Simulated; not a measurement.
Molecular dynamics of FGe2H5

Input:

```yaml
crystal:
  periodic: [false, false, false]
  atoms:
    - { symbol: Ge, position_ang: [0.30469, 0.090606, -0.487462] }
    - { symbol: Ge, position_ang: [1.063949, 0.07679, 2.119209] }
    - { symbol: H, position_ang: [-0.18861, -0.141034, 3.014605] }
    - { symbol: H, position_ang: [2.045385, -1.105217, 2.359478] }
    - { symbol: H, position_ang: [1.759545, 1.40665, 2.534103] }
    - { symbol: H, position_ang: [1.842648, 0.045406, -0.308646] }
    - { symbol: H, position_ang: [-0.521287, 1.067585, 0.385858] }
    - { symbol: F, position_ang: [-0.370119, -1.546883, -0.374645] }
basis:
  gaussian: { orbitals: def2-SVP }
hamiltonian:
  xc: pbe
md:
  timestep: 0.5
  n_steps: 200
  ensemble: nve
  temperature: 100.0
  initial_velocities: maxwell_boltzmann
  seed: 8520
```

Command:

```bash
$ dft run input.yaml --threads 2 --pin off --max-ram 3072MiB --backend cpu --events-out ev --progress --plain --runs-dir out
```

It starts at the highest image of a converged band, a first-order saddle point between two minima.

Output, in part (one step line in 7, the closing report, with atoms numbered from 0):

```
md step     0: t =     0.00 fs  T =   100.0 K  F+E_penalty+E_count = -115797.28703540 eV  E_kin = 0.077556 eV  conserved = -115797.20947940 eV  (26 SCF iters)
md step     7: t =     3.50 fs  T =    68.2 K  F+E_penalty+E_count = -115797.26211741 eV  E_kin = 0.052885 eV  conserved = -115797.20923255 eV  (24 SCF iters)
md step    14: t =     7.00 fs  T =   104.4 K  F+E_penalty+E_count = -115797.29032939 eV  E_kin = 0.080950 eV  conserved = -115797.20937981 eV  (26 SCF iters)
md step    21: t =    10.50 fs  T =   139.0 K  F+E_penalty+E_count = -115797.31706211 eV  E_kin = 0.107840 eV  conserved = -115797.20922231 eV  (26 SCF iters)
md step    28: t =    14.00 fs  T =   298.0 K  F+E_penalty+E_count = -115797.44030720 eV  E_kin = 0.231149 eV  conserved = -115797.20915829 eV  (25 SCF iters)
md step    35: t =    17.50 fs  T =   677.7 K  F+E_penalty+E_count = -115797.73466766 eV  E_kin = 0.525578 eV  conserved = -115797.20909014 eV  (24 SCF iters)
md step    42: t =    21.00 fs  T =  1346.4 K  F+E_penalty+E_count = -115798.25373347 eV  E_kin = 1.044210 eV  conserved = -115797.20952340 eV  (24 SCF iters)
md step    49: t =    24.50 fs  T =  2029.0 K  F+E_penalty+E_count = -115798.78415792 eV  E_kin = 1.573583 eV  conserved = -115797.21057493 eV  (25 SCF iters)
md step    56: t =    28.00 fs  T =  1997.7 K  F+E_penalty+E_count = -115798.75998481 eV  E_kin = 1.549345 eV  conserved = -115797.21064002 eV  (24 SCF iters)
md step    63: t =    31.50 fs  T =  1237.8 K  F+E_penalty+E_count = -115798.16988742 eV  E_kin = 0.959996 eV  conserved = -115797.20989101 eV  (25 SCF iters)
md step    70: t =    35.00 fs  T =   493.3 K  F+E_penalty+E_count = -115797.59142913 eV  E_kin = 0.382611 eV  conserved = -115797.20881863 eV  (27 SCF iters)
md step    77: t =    38.50 fs  T =   687.4 K  F+E_penalty+E_count = -115797.74210302 eV  E_kin = 0.533093 eV  conserved = -115797.20901003 eV  (24 SCF iters)
md step    84: t =    42.00 fs  T =  1580.0 K  F+E_penalty+E_count = -115798.43600488 eV  E_kin = 1.225406 eV  conserved = -115797.21059846 eV  (24 SCF iters)
md step    91: t =    45.50 fs  T =  1904.7 K  F+E_penalty+E_count = -115798.68771901 eV  E_kin = 1.477179 eV  conserved = -115797.21053969 eV  (24 SCF iters)
md step    98: t =    49.00 fs  T =  1604.0 K  F+E_penalty+E_count = -115798.45388726 eV  E_kin = 1.243997 eV  conserved = -115797.20989035 eV  (24 SCF iters)
md step   105: t =    52.50 fs  T =  1262.5 K  F+E_penalty+E_count = -115798.18893110 eV  E_kin = 0.979154 eV  conserved = -115797.20977713 eV  (24 SCF iters)
md step   112: t =    56.00 fs  T =   934.1 K  F+E_penalty+E_count = -115797.93436285 eV  E_kin = 0.724436 eV  conserved = -115797.20992725 eV  (24 SCF iters)
md step   119: t =    59.50 fs  T =   630.0 K  F+E_penalty+E_count = -115797.69765082 eV  E_kin = 0.488621 eV  conserved = -115797.20902968 eV  (24 SCF iters)
md step   126: t =    63.00 fs  T =   819.7 K  F+E_penalty+E_count = -115797.84565499 eV  E_kin = 0.635729 eV  conserved = -115797.20992606 eV  (24 SCF iters)
md step   133: t =    66.50 fs  T =  1016.9 K  F+E_penalty+E_count = -115797.99824136 eV  E_kin = 0.788667 eV  conserved = -115797.20957414 eV  (24 SCF iters)
md step   140: t =    70.00 fs  T =  1411.8 K  F+E_penalty+E_count = -115798.30479362 eV  E_kin = 1.094901 eV  conserved = -115797.20989277 eV  (25 SCF iters)
md step   147: t =    73.50 fs  T =  1733.6 K  F+E_penalty+E_count = -115798.55509574 eV  E_kin = 1.344539 eV  conserved = -115797.21055679 eV  (24 SCF iters)
md step   154: t =    77.00 fs  T =  1454.1 K  F+E_penalty+E_count = -115798.33763804 eV  E_kin = 1.127710 eV  conserved = -115797.20992846 eV  (24 SCF iters)
md step   161: t =    80.50 fs  T =   953.9 K  F+E_penalty+E_count = -115797.94941090 eV  E_kin = 0.739837 eV  conserved = -115797.20957426 eV  (25 SCF iters)
md step   168: t =    84.00 fs  T =   680.5 K  F+E_penalty+E_count = -115797.73692630 eV  E_kin = 0.527761 eV  conserved = -115797.20916500 eV  (24 SCF iters)
md step   175: t =    87.50 fs  T =   938.8 K  F+E_penalty+E_count = -115797.93761445 eV  E_kin = 0.728068 eV  conserved = -115797.20954652 eV  (26 SCF iters)
md step   182: t =    91.00 fs  T =  1419.1 K  F+E_penalty+E_count = -115798.31048370 eV  E_kin = 1.100587 eV  conserved = -115797.20989719 eV  (24 SCF iters)
md step   189: t =    94.50 fs  T =  1690.2 K  F+E_penalty+E_count = -115798.52110162 eV  E_kin = 1.310835 eV  conserved = -115797.21026677 eV  (24 SCF iters)
md step   196: t =    98.00 fs  T =  1510.0 K  F+E_penalty+E_count = -115798.38090857 eV  E_kin = 1.171104 eV  conserved = -115797.20980436 eV  (26 SCF iters)
md step   200: t =   100.00 fs  T =  1343.4 K  F+E_penalty+E_count = -115798.25148644 eV  E_kin = 1.041910 eV  conserved = -115797.20957679 eV  (27 SCF iters)
Total energy: -115798.25152276 eV, -4255.5072525876 hartree
Atom 0 at     0.331963     0.066417    -0.310715 Å, force     0.654958     0.072869     1.403462 eV/Å
Atom 1 at     1.048980     0.095596     2.043530 Å, force    -0.143090     0.205237    -0.639250 eV/Å
Atom 2 at    -0.228309     0.379144     2.869682 Å, force     0.168592    -0.116272     0.355216 eV/Å
Atom 3 at     1.753748    -1.252983     2.275758 Å, force     0.098843    -0.036042     0.433855 eV/Å
Atom 4 at     2.049864     1.324556     2.105578 Å, force    -0.276118    -0.422236     0.122340 eV/Å
Atom 5 at     1.875186     0.345386    -0.841831 Å, force    -1.473553    -0.339839    -0.561183 eV/Å
Atom 6 at    -0.705512     1.316718    -0.167851 Å, force     0.394710    -0.902814    -0.983951 eV/Å
Atom 7 at    -0.406931    -1.570844    -0.668489 Å, force     0.575657     1.539097    -0.130490 eV/Å
Dipole moment:     0.117228     0.317356     0.004132 e Å
```

The run went to its last step. The conserved energy stayed within 0.17 meV per atom of its start (net change -0.012 meV per atom), so the integration is sound. The kinetic energy rose, since the run started high on the potential surface and went downhill. A run of 0.1 ps of so small a system gives no equilibrium averages. The orbitals stay closed-shell, which can raise the energy where a bond breaks towards radicals; this wasn't checked here.

Between its relaxed ends the band would form Ge2–H6 and break Ge1–Ge2, Ge1–H6. These pairs go: Ge2–H6 2.55 → 3.01 Å, Ge1–Ge2 2.72 → 2.46 Å, Ge1–H6 1.55 → 1.66 Å. In the last frame they stand as before the step (other bonds may differ from the relaxed reactants and products). It ends as one piece, FGe2H5. Pairs count as bonded within 1.25 times the sum of covalent radii (0.12 Å more for H–H).

Last frame:

```xyz
8
Properties=species:S:1:pos:R:3
Ge 0.332 0.066 -0.311
Ge 1.049 0.096 2.043
H -0.228 0.379 2.870
H 1.754 -1.253 2.276
H 2.050 1.325 2.106
H 1.875 0.345 -0.842
H -0.706 1.317 -0.168
F -0.407 -1.571 -0.668
```

The run took 2.4 min on 2 threads of Intel(R) Xeon(R) 6975P-C (Granite Rapids), on a shared host, peak memory 0.16 GiB.
